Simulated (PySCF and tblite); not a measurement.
3 regioisomers of C₉H₉F:

```json
{"isomer": "A", "SMILES": "[F:1][CH2:2][c:3]1[cH:4][cH:5][c:6]2[c:7]([cH:8]1)[CH2:9][CH2:10]2"}
{"isomer": "B", "SMILES": "[F:1][CH2:2][c:3]1[cH:4][cH:5][cH:6][c:7]2[c:8]1[CH2:9][CH2:10]2"}
{"isomer": "C", "SMILES": "[F:1][CH2:2][C@@H:3]1[CH2:4][c:5]2[cH:6][cH:7][cH:8][cH:9][c:10]21"}
```

Computed spectrum of one of them (conformer average at 298.15 K; GFN1-xTB geometries, energies BP86/pcseg-1 (IEF-PCM, dichloromethane) (D3(BJ) added where defined), GIAO shieldings BP86/pcSseg-1 (IEF-PCM, dichloromethane); references on GFN2-xTB geometries), in ppm: ¹H (against TMS): 7.47 (1H), 7.45 (1H), 7.41 (1H), 6.22 (2H), 3.46 (2H), 3.45 (2H). ¹³C (against TMS): 152.3 (1C), 150.2 (1C), 144.3 (1C), 126.5 (1C), 125.1 (1C), 120.4 (1C), 91.4 (1C), 33.5 (1C), 33.5 (1C). Of the H, only those on carbon are given.

(1) Which isomer is it?

Unscaled ¹⁹F shifts at such levels can be off by tens of ppm; differences between conformers or isomers are more reliable. Shifts are unscaled: against experiment ¹³C can be off by 15 ppm or more and ¹H by 0.8 ppm. The minima are those of GFN2-xTB; planar forms about aryl–S or allylic bonds may be saddles in DFT.

Answers

(1) A. Signals are matched in order of shift, without assignment. After a straight-line scaling (slope 0.85 to 1.15) of computed carbon shifts, the largest errors are A 2.4 ppm (at 91.4), B 6.9 ppm (at 126.5), C 10.7 ppm (at 144.3). Assigned: ¹H (against TMS): 7.47 (H5, 1H), 7.45 (H4, 1H), 7.41 (H8, 1H), 6.22 (H2, 2H), 3.46 (H9, 2H), 3.45 (H10, 2H). ¹³C (against TMS): 152.3 (C7), 150.2 (C6), 144.3 (C3), 126.5 (C5), 125.1 (C4), 120.4 (C8), 91.4 (C2), 33.5 (C9), 33.5 (C10). For comparison, at another level (GFN2-xTB geometries, energies PBE0/pcSseg-1 (D3(BJ) added where defined), GIAO shieldings PBE0/pcSseg-1) the isomers give: A: ¹H (against TMS): 7.40 (H8, 1H), 7.38 (H5, 1H), 7.30 (H4, 1H), 5.95 (H2, 2H), 3.29 (H9, 2H), 3.28 (H10, 2H). ¹³C (against TMS): 151.9 (C7), 149.6 (C6), 143.3 (C3), 127.3 (C5), 125.9 (C4), 122.1 (C8), 87.4 (C2), 30.4 (C9), 30.4 (C10). ¹⁹F (against CFCl3): -264.8 (F1). B: ¹H (against TMS): 7.55 (H5, 1H), 7.40 (H4, 1H), 7.25 (H6, 1H), 5.98 (H2, 2H), 3.29 (H10, 2H), 3.28 (H9, 2H). ¹³C (against TMS): 151.5 (C7), 145.6 (C8), 138.5 (C3), 132.7 (C5), 125.9 (C6), 125.8 (C4), 86.4 (C2), 31.2 (C10), 30.2 (C9). ¹⁹F (against CFCl3): -269.2 (F1). C: ¹H (against TMS): 7.58 (H7, 1H), 7.53 (H8, 1H), 7.44 (H9, 1H), 7.42 (H6, 1H), 4.96 (H2a, 1H), 4.78 (H2b, 1H), 3.78 (H3, 1H), 3.46 (H4a, 1H), 3.06 (H4b, 1H). ¹³C (against TMS): 150.9 (C10), 150.1 (C5), 133.5 (C7), 132.4 (C8), 128.2 (C6), 127.4 (C9), 89.2 (C2), 45.6 (C3), 34.5 (C4). ¹⁹F (against CFCl3): -248.3 (F1).

Timing: the calculation behind this (19 atoms in its input) took 5.2 min (wall time) on one thread of AMD EPYC 7B13, with a peak memory of 1.1 GiB. The host was shared with other jobs, which can slow a run.
